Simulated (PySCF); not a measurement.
H4O4Si, singlet, geometry from GFN2-xTB. Base run: TPSS/STO-3G in PySCF.

Here is a job for PySCF.
```python
from pyscf import gto, scf, dft

mol = gto.Mole()
mol.atom = '''
    O     0.71655418    1.18982663   -0.84296995
    Si   -0.00000000   -0.00000000    0.00000000
    O    -1.02814201    0.71678285    1.03386749
    O    -0.68738808   -0.99172487   -1.08798669
    O     0.99897591   -0.91488460    0.89708915
    H     1.01009778    1.96488292   -0.37378436
    H    -1.39938075    0.19534961    1.73906562
    H    -1.15878807   -0.60533841   -1.81976724
    H     1.54807104   -1.55489412    0.45448598
'''
mol.basis = 'sto-3g'
mol.verbose = 4
mol.build()

mf = dft.RKS(mol)
mf.xc = 'tpss'
mf.kernel()
```

The base run was repeated with changes; each row names its change, and settings that it needs were set with it.

```
change                                                            ΔE vs base (eV)        outcome
----------------------------------------------------------------  ---------------  -------------
base                                                                         0.00      converged
charge = 1; multiplicity = 4                                                    -  not converged
charge = 0; multiplicity = 3                                                    -  not converged
charge = 1; multiplicity = 2                                                    -  not converged
charge = 2; multiplicity = 1                                                    -  not converged
charge = -1; multiplicity = 2                                                9.80      converged
reference = unrestricted                                                     0.00      converged
charge = 0; multiplicity = 5; reference = restricted open-shell                 -  not converged
charge = 0; multiplicity = 5                                                    -  not converged
charge = -1; multiplicity = 2; reference = restricted open-shell             9.81      converged
```

Open shells are given as the SCF converged; they aren't shown to be the lowest states, and a large step between rows can be another state.

All states are at the same geometry, so the differences are vertical. Another spin state of an ion may lie lower. Anions depend strongly on diffuse functions, and one that lies above the neutral species isn't bound at this level. A row whose <S^2> is well above S(S+1) is a mixture of spin states.
